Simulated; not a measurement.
All-electron atom: Md LXXVII in [Ar] 3d6 4s1 (not the ground configuration). Method: scalar-relativistic Kohn-Sham, BLYP, spin-polarised, spherical densities, finite nucleus; open shells are filled with parallel spins first (spin-orbit coupling, left out, can overturn this in heavy ions); Fermi nuclear charge, rms radius 5.89 fm (estimated from 0.836 A^(1/3) + 0.57 fm); computed with a radial shooting solver on a logarithmic mesh with Libxc functionals.

Unscreened Slater integrals over Kohn-Sham orbitals (cm^-1). They are taken over the spin-up orbitals.

F0(4s,4s): 816990
F0(4s,3d): 1013400
G2(4s,3d): 104440
F0(4s,3p): 994980
G1(4s,3p): 107870
F0(4s,3s): 1002400
G0(4s,3s): 82453
F0(3d,3d): 1703900
F2(3d,3d): 879440
F4(3d,3d): 568620
F0(3d,3p): 1593600
F2(3d,3p): 764650
G1(3d,3p): 821720
G3(3d,3p): 548990
F0(3d,3s): 1628200
G2(3d,3s): 692720
F0(3p,3p): 1532700
F2(3p,3p): 760420
F0(3p,3s): 1557900
G1(3p,3s): 1013800
F0(3s,3s): 1588200

Derived for the open shells (J is the average intra-shell exchange parameter used in DFT+U). 3d: Racah B = F2/49 - 5 F4/441 = 11500 cm^-1, C = 35 F4/441 = 45130 cm^-1, C/B = 3.92, F4/F2 = 0.647, J = (F2 + F4)/14 = 103400 cm^-1.

Run time: the calculation behind this needed 0.14 s (wall time) on one thread (processor not recorded).
